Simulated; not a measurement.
Reactions of Ge3H14Si3 (`[SiH3][GeH2][SiH2][GeH2][SiH2][GeH3]`).

Gas-phase electronic energies from the program, PBE0-D4/def2-TZVP geometries. CCSD(T)/CBS is the MP2 limit (def2-TZVPP, def2-QZVPP) plus CCSD(T) − MP2 in def2-TZVPP, frozen cores. This one scheme is used for every species. Functionals use def2-TZVPP. For Ge outer-core shells are correlated without core-valence functions, which leaves a few kJ/mol of doubt a bond. Scalar relativity is left out up to krypton. One conformer a species, not always the lowest.

```json
{"reaction": "`[SiH3][GeH2][SiH2][GeH2][SiH2][GeH3]` + `O[SiH2][NH][AlH2]` → `[AlH2][NH][SiH2]O[SiH3]` + `[GeH3][SiH2][GeH2][SiH2][GeH3]`", "ωB97M-V (kJ/mol)": "-81", "r2SCAN-D4 (kJ/mol)": "-76", "CCSD(T)/CBS(def2) (kJ/mol)": "-79"}
{"reaction": "`[SiH3][GeH2][SiH2][GeH2][SiH2][GeH3]` + `C[S][GeH3]` → `CS[SiH2][GeH3]` + `[SiH3][GeH2][SiH2][GeH2][GeH3]`", "ωB97M-V (kJ/mol)": "-21", "r2SCAN-D4 (kJ/mol)": "-20", "CCSD(T)/CBS(def2) (kJ/mol)": "-20"}
{"reaction": "`[SiH3][GeH2][SiH2][GeH2][SiH2][GeH3]` + `[SiH3][SiH3]` → `[SiH3][SiH2][SiH2][GeH2][SiH2][GeH3]` + `[SiH3][GeH3]`", "ωB97M-V (kJ/mol)": "16", "r2SCAN-D4 (kJ/mol)": "13", "CCSD(T)/CBS(def2) (kJ/mol)": "16"}
{"reaction": "`[SiH3][GeH2][SiH2][GeH2][SiH2][GeH3]` + `N=CCl` → `[SiH3]/N=C/Cl` + `[GeH3][SiH2][GeH2][SiH2][GeH3]`", "ωB97M-V (kJ/mol)": "-22", "r2SCAN-D4 (kJ/mol)": "-21", "CCSD(T)/CBS(def2) (kJ/mol)": "-18"}
{"reaction": "`[SiH3][GeH2][SiH2][GeH2][SiH2][GeH3]` + `OC(F)(F)F` → `FC(F)(F)[O][GeH3]` + `[SiH3][GeH2][SiH2][GeH2][SiH3]`", "ωB97M-V (kJ/mol)": "-10", "r2SCAN-D4 (kJ/mol)": "-5", "CCSD(T)/CBS(def2) (kJ/mol)": "-5"}
{"reaction": "`[SiH3][GeH2][SiH2][GeH2][SiH2][GeH3]` + `[SiH3][SiH2][SiH3]` → `[SiH3][SiH2][SiH2][SiH2][GeH2][SiH3]` + `[GeH3][SiH2][GeH3]`", "ωB97M-V (kJ/mol)": "16", "r2SCAN-D4 (kJ/mol)": "12", "CCSD(T)/CBS(def2) (kJ/mol)": "16"}
{"reaction": "`[SiH3][GeH2][SiH2][GeH2][SiH2][GeH3]` + H–F → `F[SiH2][GeH2][SiH3]` + `[GeH3][SiH2][GeH3]`", "ωB97M-V (kJ/mol)": "-90", "r2SCAN-D4 (kJ/mol)": "-88", "CCSD(T)/CBS(def2) (kJ/mol)": "-80"}
{"reaction": "`[SiH3][GeH2][SiH2][GeH2][SiH2][GeH3]` + `BN` → `BN[SiH3]` + `[GeH3][SiH2][GeH2][SiH2][GeH3]`", "ωB97M-V (kJ/mol)": "-13", "r2SCAN-D4 (kJ/mol)": "-7", "CCSD(T)/CBS(def2) (kJ/mol)": "-11"}
{"reaction": "`[SiH3][GeH2][SiH2][GeH2][SiH2][GeH3]` + `[GeH3][GeH3]` → `[GeH3][SiH2][GeH2][SiH2][GeH2][GeH3]` + `[SiH3][GeH3]`", "ωB97M-V (kJ/mol)": "-1", "r2SCAN-D4 (kJ/mol)": "0", "CCSD(T)/CBS(def2) (kJ/mol)": "-1"}
{"reaction": "`[SiH3][GeH2][SiH2][GeH2][SiH2][GeH3]` + `[SiH3]Cl` → `[SiH3][GeH2][Cl]` + `[SiH3][SiH2][GeH2][SiH2][GeH3]`", "ωB97M-V (kJ/mol)": "46", "r2SCAN-D4 (kJ/mol)": "42", "CCSD(T)/CBS(def2) (kJ/mol)": "48"}
```

Largest T1 diagnostic: 0.013, for `[SiH3][SiH2][SiH2][SiH2][GeH2][SiH3]`.

Wall-clock times of runs on species here (2 to 20 atoms): PBE0-D4/def2-TZVPP single point (27 runs), 0.15 to 7 s each on 2 to 6 threads, plus one NVIDIA H100 GPU for 8 of the runs; wB97M-V/def2-TZVPP single point (27 runs), 0.55 to 27 s each on 2 to 6 threads, plus one NVIDIA H100 GPU for 8 of the runs; MP2/def2-QZVPP single point (22 runs), 4.8 to 39 s each on 2 to 6 threads, plus one NVIDIA H100 GPU for 8 of the runs; PBE0-D4/def2-TZVP vibrational analysis (18 runs), 1.2 s to 3.4 min each on 2 to 4 threads. They ran on various AMD EPYC, Arm Neoverse and Intel Xeon processors (where recorded). Some hosts and some GPUs were shared with other jobs. The program was a development build.
